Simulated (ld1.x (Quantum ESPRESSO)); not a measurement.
Transferability test, PAW potential for V (Z = 23)

ld1.x (Quantum ESPRESSO) 7.5 input, shortened:

```
&input
   title='V', zed=23., rel=1, dft='PBE', iswitch=3,
   config='[Ar] 3d3 4s2 4p0'
 /
 &inputp
   pseudotype=3, lpaw=.true., tm=.true., lloc=-1, rcloc=1.30,
   nlcc=.true., new_core_ps=.true., rcore=0.80,
   which_augfun='PSQ', rmatch_augfun=1.55
 /
6
4S  1  0   2.00   0.00  1.80  2.50  0.0
4S  1  0   0.00   2.40  1.80  2.50  0.0
4P  2  1   0.00   0.00  1.40  1.45  0.0
4P  2  1   0.00   0.40  1.40  1.45  0.0
3D  3  2   3.00   0.00  1.55  1.80  0.0
3D  3  2   0.00   0.25  1.55  1.80  0.0
 &test
   configts(1)='3d3 4s2 4p0'
 /
```

Energies are relative to the spin-unpolarised reference configuration 3d3 4s2 4p0; without spin polarisation the order of configurations can differ from experiment. Not all tests gave a result: 1 of 7 tests not solved or not reliable. Left out of the table: 3d3 4s1 4p1 (solver errors, printed error -2.3 eV). The frozen-core shift is the all-electron ΔE with the core orbitals held at their reference shape minus the fully relaxed ΔE.

Its overlap operator is not positive definite in a basis up to 400 Ry (lowest eigenvalue p -59.62), so the file is unfit for use: the generalised eigenproblem breaks down once the basis is large enough, and its test numbers describe a broken file.

| valence configuration | charge | ΔE all-electron (eV) | error AE − PS (meV) | frozen-core shift (meV) |
| --- | --- | --- | --- | --- |
| 3d3 4s1 4p0 | +1 | 7.735 | -2.2 | +2.1 |
| 3d3 4s0 4p0 | +2 | 22.031 | -11 | +11 |
| 3d2 4s0 4p0 | +3 | 50.928 | -520 | +516 |
| 3d4 4s1 4p0 | 0 | 0.586 | -85 | +87 |
| 3d2 4s2 4p0 | +1 | 10.974 | -241 | +257 |
| 3d3 4s1.5 4p0 | +0.5 | 3.092 | -0.6 | +0.6 |

Levels in the configuration 3d2 4s0 4p0:

```csv
level,all-electron (eV),pseudo (eV)
3d,-36.956,-38.119
```

Note: ghost state, extra bound levels that the all-electron valence spectrum of the same l lacks: s at -82.2 eV (p not tested). A true bound ghost makes a file unfit for plane-wave use.

Timing: the run behind this took 4.1 s (wall time) on one thread (processor not recorded).
